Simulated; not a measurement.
The geometry has D5d symmetry (within 0.05 Å) and had no frequency check at the DFT level, so a distortion to lower symmetry isn't ruled out.

Species: para-Si2B10H12 (charge 0, multiplicity 1).

The numbers are results of PBE0-D3(BJ)/def2-SVP, not measurements. No frequencies were computed at this level.

Input:
```yaml
crystal:
  periodic: [false, false, false]
  atoms:
    - { symbol: Si, position_ang: [-0.915208, 1.472163, 0.828656] }
    - { symbol: B, position_ang: [0.614581, 1.580285, -0.485792] }
    - { symbol: B, position_ang: [-0.61467, -1.580258, 0.485707] }
    - { symbol: B, position_ang: [1.045616, -0.89539, 1.102709] }
    - { symbol: B, position_ang: [-1.045488, 0.895492, -1.10272] }
    - { symbol: B, position_ang: [0.958909, 0.831512, 1.224828] }
    - { symbol: B, position_ang: [-0.488381, -0.316107, 1.665083] }
    - { symbol: Si, position_ang: [0.915208, -1.47215, -0.828597] }
    - { symbol: B, position_ang: [-0.958922, -0.831502, -1.224747] }
    - { symbol: B, position_ang: [0.48841, 0.316093, -1.665053] }
    - { symbol: B, position_ang: [1.727202, 0.276543, -0.226517] }
    - { symbol: B, position_ang: [-1.727205, -0.276527, 0.226607] }
    - { symbol: H, position_ang: [-1.623492, 2.611477, 1.469906] }
    - { symbol: H, position_ang: [0.975576, 2.667793, -0.766749] }
    - { symbol: H, position_ang: [-0.975539, -2.667802, 0.766681] }
    - { symbol: H, position_ang: [1.76261, -1.538322, 1.784236] }
    - { symbol: H, position_ang: [-1.762534, 1.538296, -1.784318] }
    - { symbol: H, position_ang: [1.543456, 1.432763, 2.054721] }
    - { symbol: H, position_ang: [-0.843635, -0.460102, 2.780873] }
    - { symbol: H, position_ang: [1.623506, -2.611418, -1.46991] }
    - { symbol: H, position_ang: [-1.543394, -1.432793, -2.054673] }
    - { symbol: H, position_ang: [0.8437, 0.460002, -2.780836] }
    - { symbol: H, position_ang: [2.886913, 0.394726, -0.408281] }
    - { symbol: H, position_ang: [-2.886918, -0.394775, 0.408287] }
basis:
  gaussian: { orbitals: def2-svp }
hamiltonian:
  xc: pbe0
  dispersion: d3bj
relax:
  max_steps: 150
```

Output:

```
Functional definition: PBE0
2617 factors; integrals over basis functions are off by at most 3.9e-4 eV
mean field evaluation 1: about -22681.3784 eV, gradient 6.0e1 eV
mean field evaluation 2: about -22663.2146 eV, gradient 1.0e2 eV
mean field evaluation 4: about -22692.9819 eV, gradient 3.2e0 eV
mean field evaluation 8: about -22693.1415 eV, gradient 6.4e-2 eV
mean field evaluation 16: about -22693.1415 eV, gradient 1.8e-5 eV
mean field -22693.14149743 eV, -833.9575680669 hartree, gradient 1.8e-5 eV, S^2 0.000000; 0 other end points of the search recorded, 0 dependent functions left out
reference -22693.14153564 eV, -833.9575694711 hartree; 45, 45 occupied and 191, 191 virtual orbitals, 2617 factors
relax step   1: F+E_penalty+E_count = -22694.19338494 eV  Δ(F+E_penalty+E_count) = +0.000e0 eV  max|allowed force component| = 8.640e-1 eV/Å  Δτ_max = 0.0000 Å  (28 SCF iters, accepted)
these checks for a lower state are left out or cut short: starts, cluster_reference, orbital_swaps, neighbouring_geometries, increment
2617 factors; integrals over basis functions are off by at most 4.0e-4 eV
mean field -22693.31081184 eV, -833.9637902565 hartree, gradient 1.6e-5 eV, S^2 0.000000; 0 other end points of the search recorded, 0 dependent functions left out
reference -22693.31085041 eV, -833.9637916740 hartree; 45, 45 occupied and 191, 191 virtual orbitals, 2617 factors
relax step   2: F+E_penalty+E_count = -22694.35873169 eV  Δ(F+E_penalty+E_count) = -1.653e-1 eV  max|allowed force component| = 2.159e-1 eV/Å  Δτ_max = 0.0477 Å  (29 SCF iters, accepted)
these checks for a lower state are left out or cut short: starts, cluster_reference, orbital_swaps, neighbouring_geometries, increment
2617 factors; integrals over basis functions are off by at most 4.0e-4 eV
mean field -22693.33059376 eV, -833.9645172286 hartree, gradient 1.1e-5 eV, S^2 0.000000; 0 other end points of the search recorded, 0 dependent functions left out
reference -22693.33063243 eV, -833.9645186500 hartree; 45, 45 occupied and 191, 191 virtual orbitals, 2617 factors
relax step   3: F+E_penalty+E_count = -22694.37652009 eV  Δ(F+E_penalty+E_count) = -1.779e-2 eV  max|allowed force component| = 5.443e-2 eV/Å  Δτ_max = 0.0125 Å  (31 SCF iters, accepted)
these checks for a lower state are left out or cut short: starts, cluster_reference, orbital_swaps, neighbouring_geometries, increment
2617 factors; integrals over basis functions are off by at most 4.0e-4 eV
mean field evaluation 32: about -22693.2019 eV, gradient 6.4e-1 eV
mean field -22693.33157293 eV, -833.9645532125 hartree, gradient 2.6e-5 eV, S^2 0.000000; 0 other end points of the search recorded, 0 dependent functions left out
reference -22693.33161161 eV, -833.9645546340 hartree; 45, 45 occupied and 191, 191 virtual orbitals, 2617 factors
relax step   4: F+E_penalty+E_count = -22694.37738312 eV  Δ(F+E_penalty+E_count) = -8.630e-4 eV  max|allowed force component| = 2.298e-2 eV/Å  Δτ_max = 0.0042 Å  (24 SCF iters, accepted)
these checks for a lower state are left out or cut short: starts, cluster_reference, orbital_swaps, neighbouring_geometries, increment
2617 factors; integrals over basis functions are off by at most 4.0e-4 eV
mean field -22693.33151855 eV, -833.9645512143 hartree, gradient 8.7e-5 eV, S^2 0.000000; 0 other end points of the search recorded, 0 dependent functions left out
reference -22693.33155723 eV, -833.9645526356 hartree; 45, 45 occupied and 191, 191 virtual orbitals, 2617 factors
relax step   5: F+E_penalty+E_count = -22694.37743804 eV  Δ(F+E_penalty+E_count) = -5.492e-5 eV  max|allowed force component| = 2.495e-3 eV/Å  Δτ_max = 0.0011 Å  (20 SCF iters, accepted)
2617 factors; integrals over basis functions are off by at most 4.0e-4 eV
mean field -22693.33151855 eV, -833.9645512143 hartree, gradient 8.7e-5 eV, S^2 0.000000; 1 other end points of the search recorded, 0 dependent functions left out
reference -22693.33155723 eV, -833.9645526356 hartree; 45, 45 occupied and 191, 191 virtual orbitals, 2617 factors
Total energy: -22694.37747672 eV, -834.0029894679 hartree
Atom 0 at    -0.944029     1.518540     0.854743 Å, force     0.001561    -0.002484    -0.001422 eV/Å
Atom 1 at     0.592602     1.583943    -0.466756 Å, force    -0.000697    -0.000324     0.000609 eV/Å
Atom 2 at    -0.592580    -1.583943     0.466761 Å, force     0.000734     0.000322    -0.000558 eV/Å
Atom 3 at     1.047110    -0.907660     1.076026 Å, force    -0.000255    -0.000108    -0.000926 eV/Å
Atom 4 at    -1.047082     0.907662    -1.076019 Å, force     0.000206     0.000070     0.000947 eV/Å
Atom 5 at     0.932601     0.844443     1.222821 Å, force    -0.000893     0.000117    -0.000349 eV/Å
Atom 6 at    -0.496796    -0.289024     1.657651 Å, force    -0.000077     0.000739    -0.000595 eV/Å
Atom 7 at     0.944054    -1.518542    -0.854733 Å, force    -0.001556     0.002495     0.001400 eV/Å
Atom 8 at    -0.932577    -0.844443    -1.222811 Å, force     0.000907    -0.000102     0.000332 eV/Å
Atom 9 at     0.496822     0.289021    -1.657642 Å, force     0.000075    -0.000730     0.000588 eV/Å
Atom 10 at     1.720352     0.249950    -0.236860 Å, force    -0.000595    -0.000709    -0.000211 eV/Å
Atom 11 at    -1.720327    -0.249950     0.236870 Å, force     0.000588     0.000716     0.000185 eV/Å
Atom 12 at    -1.645007     2.646158     1.489411 Å, force    -0.000047     0.000091     0.000044 eV/Å
Atom 13 at     0.981010     2.679902    -0.771099 Å, force    -0.000204    -0.000315     0.000164 eV/Å
Atom 14 at    -0.980986    -2.679903     0.771108 Å, force     0.000202     0.000315    -0.000169 eV/Å
Atom 15 at     1.770651    -1.544940     1.793641 Å, force    -0.000211     0.000148    -0.000315 eV/Å
Atom 16 at    -1.770625     1.544940    -1.793632 Å, force     0.000215    -0.000145     0.000312 eV/Å
Atom 17 at     1.551673     1.438846     2.064273 Å, force    -0.000282    -0.000132    -0.000262 eV/Å
Atom 18 at    -0.847202    -0.463348     2.794064 Å, force     0.000082     0.000154    -0.000372 eV/Å
Atom 19 at     1.645032    -2.646157    -1.489404 Å, force     0.000046    -0.000094    -0.000040 eV/Å
Atom 20 at    -1.551649    -1.438845    -2.064265 Å, force     0.000282     0.000131     0.000264 eV/Å
Atom 21 at     0.847228     0.463346    -2.794055 Å, force    -0.000081    -0.000156     0.000372 eV/Å
Atom 22 at     2.900556     0.397774    -0.409700 Å, force    -0.000386    -0.000145     0.000023 eV/Å
Atom 23 at    -2.900531    -0.397774     0.409709 Å, force     0.000386     0.000144    -0.000021 eV/Å
Dipole moment:    -0.000000    -0.000001     0.000001 e Å
```

Cost: about 3 core-minutes (a rough figure).
